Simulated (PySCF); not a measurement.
PySCF input file for F2H4SSi2, SMILES F[SiH2]S[SiH2]F, PBE/def2-TZVP. Geometry: TPSSh-D3(BJ)/def2-SVP. The values are those of a single conformer.

```python
import numpy as np
from pyscf import gto, scf, dft, lo
from pyscf.data import radii
from pyscf.prop.polarizability import rks as pol

mol = gto.M(
    atom='''
    Si   -1.61929222   -0.18272410   -0.02537835
    F    -2.09056756    0.56113678    1.34276766
    S     0.05958531    0.82880642   -0.89134389
    Si    1.60797071   -0.06432882    0.29024189
    F     2.00733837   -1.52558547   -0.30355243
    H    -1.25645846   -1.57174184    0.33474087
    H    -2.72230932   -0.10010977   -1.00469519
    H     1.14564820   -0.26998492    1.68114430
    H     2.78731873    0.81971290    0.18928576
    ''',
    basis='def2-TZVP',
    charge=0,
    spin=0,
    max_memory=1600,
    verbose=4,
)
mf = dft.RKS(mol, xc='pbe').density_fit(auxbasis='def2-universal-jkfit')
mf.grids.level = 3
mf.conv_tol = 1e-10
mf.max_cycle = 100
mf.kernel()
mf.analyze()

# [left out here: the lines that compute and print the populations, bond orders and multipoles]
```

Log of the run:

```
PySCF version 2.14.0

[INPUT] verbose = 4
[INPUT] num. atoms = 9
[INPUT] num. electrons = 66
[INPUT] charge = 0
[INPUT] spin (= nelec alpha-beta = 2S) = 0
[INPUT] symmetry False subgroup None
[INPUT] Mole.unit = angstrom
[INPUT] Symbol           X                Y                Z      unit          X                Y                Z       unit  Magmom
[INPUT]  1 Si    -1.619292220000  -0.182724100000  -0.025378350000 AA   -3.060018811439  -0.345298505358  -0.047958130993 Bohr   0.0
[INPUT]  2 F     -2.090567560000   0.561136780000   1.342767660000 AA   -3.950600133300   1.060394832620   2.537463126323 Bohr   0.0
[INPUT]  3 S      0.059585310000   0.828806420000  -0.891343890000 AA    0.112599916947   1.566217144081  -1.684395834904 Bohr   0.0
[INPUT]  4 Si     1.607970710000  -0.064328820000   0.290241890000 AA    3.038624258222  -0.121563851716   0.548477681976 Bohr   0.0
[INPUT]  5 F      2.007338370000  -1.525585470000  -0.303552430000 AA    3.793319758631  -2.882938717916  -0.573630957146 Bohr   0.0
[INPUT]  6 H     -1.256458460000  -1.571741840000   0.334740870000 AA   -2.374362376293  -2.970161616120   0.632568566999 Bohr   0.0
[INPUT]  7 H     -2.722309320000  -0.100109770000  -1.004695190000 AA   -5.144419041151  -0.189180047693  -1.898598747768 Bohr   0.0
[INPUT]  8 H      1.145648200000  -0.269984920000   1.681144300000 AA    2.164961333101  -0.510197556563   3.176902302874 Bohr   0.0
[INPUT]  9 H      2.787318730000   0.819712900000   0.189285760000 AA    5.267269021571   1.549032881773   0.357698245680 Bohr   0.0

nuclear repulsion = 369.180925864227
number of shells = 77
number of NR pGTOs = 313
number of NR cGTOs = 197
basis = def2-TZVP
ecp = {}


[settings echo left out]
init E= -1179.07307186161
  HOMO = -0.304687815240484  LUMO = -0.0695656667199368  gap/eV = 6.39800
cycle= 1 E= -1178.79568423858  delta_E= 0.277  |g|= 0.826  |ddm|= 2.45
  HOMO = -0.213816221667741  LUMO = -0.0477643976316375  gap/eV = 4.51850
cycle= 2 E= -1178.31227837299  delta_E= 0.483  |g|= 1.95  |ddm|= 1.45
  HOMO = -0.245518049935837  LUMO = -0.0459542573143297  gap/eV = 5.43041
cycle= 3 E= -1178.89960802195  delta_E= -0.587  |g|= 0.14  |ddm|= 1.06
  HOMO = -0.271168378060898  LUMO = -0.049681378339922  gap/eV = 6.02697
cycle= 4 E= -1178.90260246038  delta_E= -0.00299  |g|= 0.0865  |ddm|= 0.187
  HOMO = -0.261697474448497  LUMO = -0.0504257786825708  gap/eV = 5.74900
cycle= 5 E= -1178.90443538238  delta_E= -0.00183  |g|= 0.0186  |ddm|= 0.0825
  HOMO = -0.262300142209521  LUMO = -0.0498035588276711  gap/eV = 5.78233
cycle= 6 E= -1178.90452501944  delta_E= -8.96e-05  |g|= 0.00612  |ddm|= 0.0169
  HOMO = -0.262399074468838  LUMO = -0.0499631381089378  gap/eV = 5.78068
cycle= 7 E= -1178.90453501415  delta_E= -9.99e-06  |g|= 0.00134  |ddm|= 0.00451
  HOMO = -0.262182692865908  LUMO = -0.0498619268938803  gap/eV = 5.77754
cycle= 8 E= -1178.90453547097  delta_E= -4.57e-07  |g|= 0.000225  |ddm|= 0.00136
  HOMO = -0.262216410839669  LUMO = -0.0498858084531521  gap/eV = 5.77781
cycle= 9 E= -1178.90453548321  delta_E= -1.22e-08  |g|= 4.11e-05  |ddm|= 0.000263
  HOMO = -0.262218721699761  LUMO = -0.0498845409102607  gap/eV = 5.77791
cycle= 10 E= -1178.90453548358  delta_E= -3.71e-10  |g|= 2.57e-05  |ddm|= 4.23e-05
  HOMO = -0.262218761975269  LUMO = -0.0498842454280481  gap/eV = 5.77792
cycle= 11 E= -1178.90453548367  delta_E= -8.53e-11  |g|= 9.79e-06  |ddm|= 1.51e-05
  HOMO = -0.262217800894924  LUMO = -0.0498841000176626  gap/eV = 5.77789
Extra cycle  E= -1178.90453548362  delta_E= 4.96e-11  |g|= 2.08e-05  |ddm|= 1.61e-05
converged SCF energy = -1178.90453548362
**** SCF Summaries ****
Total Energy =                       -1178.904535483615746
Nuclear Repulsion Energy =             369.180925864226992
One-electron Energy =                -2369.990161803414594
Two-electron Energy =                  821.904700455571856
Two-electron Coulomb Energy =          911.286239826354404
DFT Exchange-Correlation Energy =      -89.381539370782491
HOMO-LUMO gap [eV] =                     5.777894299626367
**** MO energy ****
MO #1   energy= -88.0557031760812  occ= 2
MO #2   energy= -65.4651767521292  occ= 2
MO #3   energy= -65.4651481859324  occ= 2
MO #4   energy= -24.2563324269297  occ= 2
MO #5   energy= -24.2563001451745  occ= 2
MO #6   energy= -7.6844159959354   occ= 2
MO #7   energy= -5.70390405793164  occ= 2
MO #8   energy= -5.70184813723457  occ= 2
MO #9   energy= -5.69860802986658  occ= 2
MO #10  energy= -5.10678395566879  occ= 2
MO #11  energy= -5.10675905145561  occ= 2
MO #12  energy= -3.51874128462633  occ= 2
MO #13  energy= -3.5187127020014   occ= 2
MO #14  energy= -3.51724322212359  occ= 2
MO #15  energy= -3.51722026767175  occ= 2
MO #16  energy= -3.51478540380491  occ= 2
MO #17  energy= -3.51476084837856  occ= 2
MO #18  energy= -1.08806067388754  occ= 2
MO #19  energy= -1.08793644676839  occ= 2
MO #20  energy= -0.681212709657217 occ= 2
MO #21  energy= -0.517283742213454 occ= 2
MO #22  energy= -0.493946521356847 occ= 2
[...]
pop of  0 Si 4pz          0.01411
pop of  0 Si 5px          0.00059
pop of  0 Si 5py          0.00081
pop of  0 Si 5pz          0.00160
pop of  0 Si 6px          0.00008
pop of  0 Si 6py          0.00010
pop of  0 Si 6pz          0.00015
pop of  0 Si 3dxy         0.00968
pop of  0 Si 3dyz         0.00772
pop of  0 Si 3dz^2        0.01389
pop of  0 Si 3dxz         0.01448
pop of  0 Si 3dx2-y2      0.01032
pop of  0 Si 4dxy         0.00122
pop of  0 Si 4dyz         0.00223
pop of  0 Si 4dz^2        0.00212
pop of  0 Si 4dxz         0.00421
pop of  0 Si 4dx2-y2      0.00276
pop of  0 Si 4f-3         0.00058
pop of  0 Si 4f-2         0.00055
pop of  0 Si 4f-1         0.00043
pop of  0 Si 4f+0         0.00032
pop of  0 Si 4f+1         0.00101
pop of  0 Si 4f+2         0.00110
pop of  0 Si 4f+3         0.00033
pop of  1 F 1s            1.99995
pop of  1 F 2s            1.85260
pop of  1 F 3s            0.00228
pop of  1 F 4s            0.00048
pop of  1 F 5s            0.00006
pop of  1 F 2px           1.90459
pop of  1 F 2py           1.89054
pop of  1 F 2pz           1.81294
pop of  1 F 3px           0.00272
pop of  1 F 3py           0.00202
pop of  1 F 3pz           0.00111
pop of  1 F 4px           0.00020
pop of  1 F 4py           0.00032
pop of  1 F 4pz           0.00080
pop of  1 F 3dxy          0.00065
pop of  1 F 3dyz          0.00257
pop of  1 F 3dz^2         0.00251
pop of  1 F 3dxz          0.00177
pop of  1 F 3dx2-y2       0.00058
pop of  1 F 4dxy          0.00012
pop of  1 F 4dyz          0.00048
pop of  1 F 4dz^2         0.00045
pop of  1 F 4dxz          0.00031
pop of  1 F 4dx2-y2       0.00010
pop of  1 F 4f-3          0.00000
pop of  1 F 4f-2          0.00005
pop of  1 F 4f-1          0.00009
pop of  1 F 4f+0          0.00005
pop of  1 F 4f+1          0.00005
pop of  1 F 4f+2          0.00004
pop of  1 F 4f+3          0.00001
pop of  2 S 1s            1.99999
pop of  2 S 2s            1.99961
pop of  2 S 3s            1.72352
pop of  2 S 4s            0.00156
pop of  2 S 5s            0.00023
pop of  2 S 2px           1.99982
pop of  2 S 2py           1.99985
pop of  2 S 2pz           1.99985
pop of  2 S 3px           1.28539
pop of  2 S 3py           1.65930
pop of  2 S 3pz           1.63704
pop of  2 S 4px           0.00700
pop of  2 S 4py           0.00142
pop of  2 S 4pz           0.00143
pop of  2 S 5px           0.00056
pop of  2 S 5py           0.00053
pop of  2 S 5pz           0.00055
pop of  2 S 6px           0.00033
pop of  2 S 6py           0.00014
pop of  2 S 6pz           0.00014
pop of  2 S 3dxy          0.00700
pop of  2 S 3dyz          0.00938
pop of  2 S 3dz^2         0.00588
pop of  2 S 3dxz          0.00787
pop of  2 S 3dx2-y2       0.00341
pop of  2 S 4dxy          0.00027
pop of  2 S 4dyz          0.00070
pop of  2 S 4dz^2         0.00054
pop of  2 S 4dxz          0.00026
pop of  2 S 4dx2-y2       0.00033
pop of  2 S 4f-3          0.00070
pop of  2 S 4f-2          0.00041
pop of  2 S 4f-1          0.00035
pop of  2 S 4f+0          0.00053
pop of  2 S 4f+1          0.00021
pop of  2 S 4f+2          0.00049
pop of  2 S 4f+3          0.00027
pop of  3 Si 1s           1.99998
pop of  3 Si 2s           1.99957
pop of  3 Si 3s           1.03476
pop of  3 Si 4s           0.00734
pop of  3 Si 5s           0.00039
pop of  3 Si 2px          1.99980
pop of  3 Si 2py          1.99979
pop of  3 Si 2pz          1.99980
pop of  3 Si 3px          0.75330
pop of  3 Si 3py          0.52687
pop of  3 Si 3pz          0.73152
pop of  3 Si 4px          0.01065
pop of  3 Si 4py          0.01417
pop of  3 Si 4pz          0.01441
pop of  3 Si 5px          0.00058
pop of  3 Si 5py          0.00174
pop of  3 Si 5pz          0.00069
pop of  3 Si 6px          0.00008
pop of  3 Si 6py          0.00016
pop of  3 Si 6pz          0.00009
pop of  3 Si 3dxy         0.01564
pop of  3 Si 3dyz         0.00902
pop of  3 Si 3dz^2        0.01237
pop of  3 Si 3dxz         0.00910
pop of  3 Si 3dx2-y2      0.00996
pop of  3 Si 4dxy         0.00379
pop of  3 Si 4dyz         0.00189
pop of  3 Si 4dz^2        0.00332
pop of  3 Si 4dxz         0.00124
pop of  3 Si 4dx2-y2      0.00231
pop of  3 Si 4f-3         0.00082
pop of  3 Si 4f-2         0.00049
pop of  3 Si 4f-1         0.00047
pop of  3 Si 4f+0         0.00080
pop of  3 Si 4f+1         0.00062
pop of  3 Si 4f+2         0.00022
pop of  3 Si 4f+3         0.00089
pop of  4 F 1s            1.99995
pop of  4 F 2s            1.85262
pop of  4 F 3s            0.00228
pop of  4 F 4s            0.00048
pop of  4 F 5s            0.00006
pop of  4 F 2px           1.90935
pop of  4 F 2py           1.79719
pop of  4 F 2pz           1.90156
pop of  4 F 3px           0.00282
pop of  4 F 3py           0.00087
pop of  4 F 3pz           0.00216
pop of  4 F 4px           0.00017
pop of  4 F 4py           0.00090
pop of  4 F 4pz           0.00024
pop of  4 F 3dxy          0.00184
pop of  4 F 3dyz          0.00237
pop of  4 F 3dz^2         0.00104
pop of  4 F 3dxz          0.00041
pop of  4 F 3dx2-y2       0.00242
pop of  4 F 4dxy          0.00032
pop of  4 F 4dyz          0.00043
pop of  4 F 4dz^2         0.00018
pop of  4 F 4dxz          0.00007
pop of  4 F 4dx2-y2       0.00045
pop of  4 F 4f-3          0.00006
pop of  4 F 4f-2          0.00003
pop of  4 F 4f-1          0.00004
pop of  4 F 4f+0          0.00003
pop of  4 F 4f+1          0.00000
pop of  4 F 4f+2          0.00006
pop of  4 F 4f+3          0.00006
pop of  5 H 1s            1.08064
pop of  5 H 2s            0.00462
pop of  5 H 3s            0.00113
pop of  5 H 2px           0.00047
pop of  5 H 2py           0.00372
pop of  5 H 2pz           0.00063
pop of  6 H 1s            1.07108
pop of  6 H 2s            0.00472
pop of  6 H 3s            0.00089
pop of  6 H 2px           0.00263
pop of  6 H 2py           0.00014
pop of  6 H 2pz           0.00183
pop of  7 H 1s            1.08078
pop of  7 H 2s            0.00461
pop of  7 H 3s            0.00113
pop of  7 H 2px           0.00064
pop of  7 H 2py           0.00042
pop of  7 H 2pz           0.00376
pop of  8 H 1s            1.07104
pop of  8 H 2s            0.00472
pop of  8 H 3s            0.00089
pop of  8 H 2px           0.00297
pop of  8 H 2py           0.00149
pop of  8 H 2pz           0.00014
 [note: PySCF takes these on meta-Lowdin orbitals]
 ** Mulliken atomic charges  **
charge of    0Si =      0.83142
charge of    1F =     -0.48042
charge of    2S =     -0.35683
charge of    3Si =      0.83136
charge of    4F =     -0.48048
charge of    5H =     -0.09120
charge of    6H =     -0.08128
charge of    7H =     -0.09133
charge of    8H =     -0.08123
Dipole moment(X, Y, Z, Debye):  0.01943,  0.03913, -0.04589
Mulliken charges [ 0.4398 -0.2792 -0.2574  0.4394 -0.2792 -0.013  -0.0187 -0.0131 -0.0186] spin [0. 0. 0. 0. 0. 0. 0. 0. 0.]
lowdin charges [-0.0889 -0.0009  0.3174 -0.0895 -0.0009 -0.0322 -0.0364 -0.0324 -0.0363] spin [0. 0. 0. 0. 0. 0. 0. 0. 0.]
meta_lowdin charges [ 0.8314 -0.4804 -0.3568  0.8314 -0.4805 -0.0912 -0.0813 -0.0913 -0.0812] spin [0. 0. 0. 0. 0. 0. 0. 0. 0.]
IAO charges [ 0.958  -0.5171 -0.4015  0.9579 -0.5171 -0.1256 -0.1146 -0.1257 -0.1144] spin [0. 0. 0. 0. 0. 0. 0. 0. 0.]
bond order Si1-F2: Mayer 1.139, Wiberg (Lowdin) 1.748
bond order Si1-S3: Mayer 1.147, Wiberg (Lowdin) 1.565
bond order Si1-Si4: Mayer 0.081, Wiberg (Lowdin) 0.255
bond order S3-Si4: Mayer 1.148, Wiberg (Lowdin) 1.565
bond order Si4-F5: Mayer 1.139, Wiberg (Lowdin) 1.748
bond order Si1-H6: Mayer 0.915, Wiberg (Lowdin) 0.935
bond order Si1-H7: Mayer 0.917, Wiberg (Lowdin) 0.946
bond order Si4-H8: Mayer 0.915, Wiberg (Lowdin) 0.935
bond order Si4-H9: Mayer 0.917, Wiberg (Lowdin) 0.946
dipole / D [ 0.0194  0.0391 -0.0459] traceless quadrupole (Buckingham) / D A [[ 3.0721  6.0425  5.7359]
 [ 6.0425 -2.1025 -1.8522]
 [ 5.7359 -1.8522 -0.9696]]
ESP charges [ 0.3098 -0.2082 -0.1831  0.3268 -0.2124 -0.015   0.0031 -0.0194 -0.0016]
Isotropic polarizability 70.3557076829
Polarizability anisotropy 26.0587376972
```

The run converged.
